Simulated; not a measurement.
Series: H-ended Si nanodots with Ga on the central site. Gas-phase values, no solvent. Each species was relaxed from one start; no search for lower structures was made at this level.

Level of theory: PBE-D3(BJ)/def2-SVP. All candidates: neutral, multiplicity 2.

```yaml
highest_occupied_spin_orbital: -5.70 eV
vertical electron affinity (Delta-SCF): 3.83 eV
dipole_moment: 0.00 D
```

Question: Identify which member has these values.
A) GaSi28H36 nanodot (central Si replaced)
B) GaSi34H36 nanodot (central Si replaced)
C) GaSi16H36 nanodot (central Si replaced)

Answer: C, GaSi16H36 nanodot (central Si replaced). The others give GaSi34H36 nanodot (central Si replaced): -5.67 eV, 4.03 eV, 0.00 D; GaSi28H36 nanodot (central Si replaced): -5.70 eV, 3.99 eV, 0.00 D
